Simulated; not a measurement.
Species: Ac63+. Configuration: [Ar] 3d8 (the NIST ground configuration).

Calculated with a radial shooting solver on a logarithmic mesh with Libxc functionals: non-relativistic Kohn-Sham, LB94 model potential, spin-polarised, spherical densities, point nucleus; open shells are filled with parallel spins first (spin-orbit coupling, left out, can overturn this in heavy ions); relativity is left out, which matters for an element this heavy.

Energy parts (hartree):
part                   energy
kinetic            20094.0913
electron-nucleus  -42807.5211
Hartree             2883.8964
(The LB94 potential has no energy functional, so no total or exchange-correlation energy is given.)

Orbitals (lengths in bohr, moments of r in powers of bohr; r(90%) holds 90 % of the orbital's charge):
orbital  occ.  eigenvalue (hartree)  r(90%)      <r>  <1/r>
1s up       1             -3605.449  0.0302  0.01698  88.49
1s down     1             -3605.466  0.0302  0.01698  88.49
2s up       1             -743.2623   0.108  0.07087  21.04
2s down     1             -743.1612   0.108  0.07085  21.04
2p up       3             -724.4085  0.0962  0.05976  21.08
2p down     3             -724.3744  0.0962  0.05974  21.08
3s up       1             -284.8450   0.249   0.1720  8.531
3s down     1             -284.4390   0.249   0.1721  8.523
3p up       3             -276.2197   0.240   0.1626  8.499
3p down     3             -275.7835   0.240   0.1627  8.492
3d up       5             -260.8446   0.214   0.1402  8.427
3d down     3             -260.3991   0.214   0.1403  8.428

The highest occupied level is 3d down at -7085.8 eV. The spin density at the nucleus is -2.20 e/bohr^3 (1s 1.79, 2s -18.03, 3s 14.04). The electron density at the nucleus is 5.059e+05 e/bohr^3. The density falls to 0.001 e/bohr^3 at r = 0.53 bohr. Summed over all electrons, <r^2> = 0.4701 bohr^2, which gives a Langevin (diamagnetic) susceptibility term of -0.372 x 10^-6 cm^3/mol. For comparison, the ionisation energy in NIST's Atomic Spectra Database is 7088 eV (theoretical). In exact Kohn-Sham theory the highest level is minus the ionisation energy, but local and semilocal functionals leave it too shallow, through self-interaction and a potential that decays too fast; potentials with the right tail come closer.

Time and hardware: the run behind this took 0.12 s (wall time) on one thread (processor not recorded).
